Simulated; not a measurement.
trans-PtH2(PMe2H)2 (C₄H₁₆P₂Pt), relaxed as a triplet with UKS PBE0-D4/def2-SVP, starting from the PBE0-D4/def2-SVP geometry of the neutral singlet. Force threshold 0.02 eV/Å.

In the def2 sets Pt takes a core potential; there is no spin–orbit coupling. The relaxation made no stability test and no search for a lower SCF solution. The name describes the singlet; other states may take another shape. At PBE0-D4/def2-SVP a singlet of charge 0 lies 1.96 eV below the triplet, each at its own geometry.

Start:

Cartesian coordinates in Å:
```
Pt -0.033 -0.017 -0.006
H -0.651 1.273 0.827
P -0.399 1.216 -1.871
C -2.144 1.680 -2.164
C 0.495 2.810 -1.932
H -0.054 0.671 -3.137
H -2.750 0.767 -2.254
H -2.256 2.288 -3.074
H -2.499 2.243 -1.289
H 0.204 3.400 -1.051
H 1.576 2.620 -1.875
H 0.268 3.369 -2.852
H 0.584 -1.308 -0.838
P 0.351 -1.239 1.863
C -0.421 -2.897 1.895
C 2.116 -1.570 2.208
H -0.073 -0.728 3.119
H -1.511 -2.790 1.801
H -0.183 -3.440 2.822
H -0.056 -3.460 1.024
H 2.542 -2.098 1.342
H 2.647 -0.614 2.322
H 2.247 -2.175 3.118
```

| step | energy (eV) | largest force component (eV/Å) | SCF passes |
| --- | --- | --- | --- |
| 1 | -26211.2023 | 0.582 | 73 |
| 2 | -26211.2490 | 0.178 | 37 |
| 3 | -26211.2619 | 0.150 | 38 |
| 4 | -26211.3242 | 0.277 | 52 |
| 5 | -26211.4713 | 1.715 | 88 |
| 6 | -26212.1046 | 2.356 | 36 |
| 7 | -26212.6907 | 1.121 | 27 |
| 8 | -26212.9504 | 1.137 | 25 |
| 9 | -26213.2397 | 0.431 | 24 |
| 10 | -26213.2966 | 0.549 | 25 |
| 11 | -26213.3244 | 0.073 | 23 |
| 13 | -26213.3331 | 0.066 | 22 |
| 15 | -26213.3391 | 0.064 | 21 |
| 17 | -26213.3450 | 0.084 | 20 |
| 19 | -26213.3479 | 0.148 | 22 |
| 21 | -26213.3542 | 0.046 | 22 |
| 23 | -26213.3583 | 0.071 | 22 |
| 25 | -26213.3617 | 0.091 | 21 |
| 27 | -26213.3639 | 0.080 | 16 |
| 29 | -26213.3657 | 0.024 | 21 |
| 31 | -26213.3668 | 0.045 | 21 |
| 33 | -26213.3676 | 0.050 | 15 |
| 35 | -26213.3687 | 0.025 | 21 |
| 37 | -26213.3692 | 0.023 | 21 |
| 39 | -26213.3696 | 0.018 | 22 |
| 41 | -26213.3698 | 0.023 | 16 |
| 42 | -26213.3698 | 0.015 | 15 |

Force components are those of the run's own axes.

End:

Cartesian coordinates in Å:
```
Pt -0.212 -0.100 -0.022
H 0.313 1.229 0.786
P -0.866 1.145 -1.845
C -2.070 2.493 -1.537
C 0.519 2.001 -2.680
H -1.477 0.495 -2.956
H -3.015 2.059 -1.178
H -2.258 3.092 -2.441
H -1.665 3.137 -0.743
H 1.021 2.641 -1.939
H 1.243 1.248 -3.022
H 0.177 2.608 -3.531
H 1.263 -0.492 -0.624
P 0.022 -1.541 1.758
C 0.348 -3.300 1.359
C 1.400 -1.101 2.878
H -1.042 -1.677 2.696
H -0.513 -3.713 0.813
H 0.535 -3.899 2.263
H 1.225 -3.343 0.697
H 2.326 -1.071 2.285
H 1.221 -0.092 3.277
H 1.506 -1.819 3.705
```

By distances, no bond broke or formed. The bond that changes most is Pt1–P3, from 2.27 to 2.30 Å (atoms count from 1).

The force fell under the threshold at step 28, but the optimiser went on and released 0.005 eV more. No frequencies were taken in this run, so the end may be a saddle point.

Run time 10 min (4 threads of Arm Neoverse N1 on a shared host), peak host memory 1.1 GiB.
